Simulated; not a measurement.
F$_{3}$OSi, charge -1, singlet, at a GFN2-xTB geometry (a state made from the parent by changing its charge) (a gas-phase anion, which may not be bound at this level).

Here is a job for the program.
Input:
```yaml
crystal:
  periodic: [false, false, false]
  atoms:
    - {symbol: O, position_ang: [1.68604415, -0.18233265, 0.20883103]}
    - {symbol: Si, position_ang: [0.18845408, -0.02037985, 0.02334165]}
    - {symbol: F, position_ang: [-0.41733793, 1.45603699, -0.31194062]}
    - {symbol: F, position_ang: [-0.81254396, -0.40873416, 1.25069193]}
    - {symbol: F, position_ang: [-0.56197481, -0.85352738, -1.16068814]}
basis:
  gaussian:
    orbitals: STO-3G
hamiltonian:
  xc: cam_b3lyp
total_charge: -1
```

Q: What does this run give for the total energy, number of basis functions?

A: 
The total energy is -655.2164 Eh and the number of basis functions comes out as 29.

A gas-phase anion may not be bound at this level; its values then depend on the basis.
